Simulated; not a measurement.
Two structures of CH₅BF₂O, closed shell, reached by relaxing down either side of one saddle point (PBE0-D4/def2-TZVP). Energies are electronic, without zero-point energy. Computed with an electronic-structure code (basis: def2-TZVPP and def2-QZVPP); correlated methods freeze the cores. Extrapolation: Hartree–Fock as exp(−7.88 √X), correlation as X^−2.97. First:

```xyz
10
angstrom
B -0.4267 0.1308 -1.6099
O 0.4545 1.1415 -1.7233
F -0.0447 -1.0971 -1.8957
F -1.6839 0.3267 -1.2308
H 1.0196 0.2314 1.1773
C 0.3226 -0.4988 1.5890
H 0.0841 1.9972 -1.4944
H 0.5783 -0.6920 2.6303
H 0.3915 -1.4273 1.0223
H -0.6954 -0.1123 1.5351
```

Second:

```tsv
atom	x (Å)	y (Å)	z (Å)
B1	-0.5857	-0.1604	-0.3258
O2	0.9726	1.1706	-0.6242
F3	-0.4416	-0.7767	-1.5144
F4	-1.5439	0.7854	-0.3012
H5	0.5334	2.0255	-0.6865
C6	-0.1275	-0.8617	0.9936
H7	1.2811	0.9644	-1.5129
H8	-0.0388	-0.1562	1.8211
H9	0.8245	-1.3804	0.8706
H10	-0.8741	-1.6104	1.2797
```

Q: Which bonds change from the first to the second?

A: BHOF₂ ([OH][B]([F])[F]) + CH₄ → CH₃BF₂ ([CH3][B]([F])[F]) + H₂O; bonds formed: B1–C6, O2–H5; bonds broken: B1–O2, H5–C6.

Q: Give the saddle point's structure and its height above each. (To be estimated.)

A: Computed: 2.561 eV above the first and 1.515 eV above the second (CCSD(T) at an estimated basis limit (MP2 extrapolated from triple and quadruple zeta, plus CCSD(T) − MP2 in triple zeta)).
```xyz
10
angstrom
B -0.3606 -0.0784 -0.7180
O 0.7683 0.9398 -0.9992
F -0.2513 -1.1781 -1.4818
F -1.5661 0.5480 -0.7141
H 0.6820 0.4830 0.1427
C 0.1042 -0.5018 0.9537
H 0.3957 1.8245 -1.0910
H 0.1618 0.2148 1.7807
H 0.9110 -1.2299 1.0284
H -0.8450 -1.0217 1.0986
```

T1 diagnostic: at most 0.012.

Labels in which every atom is bracketed show which atoms are joined, not bond orders.

For scale, one of the runs: CCSD(T)/def2-TZVPP, 225 basis functions, launched by `dft run in.yaml --threads 4 --pin off --events-out ev --progress --plain --max-ram 9574MiB`. Time: 2.1 min of wall clock on 4 CPU threads of an Arm Neoverse V1; the host was shared. Peak host memory: 4.1 GiB.
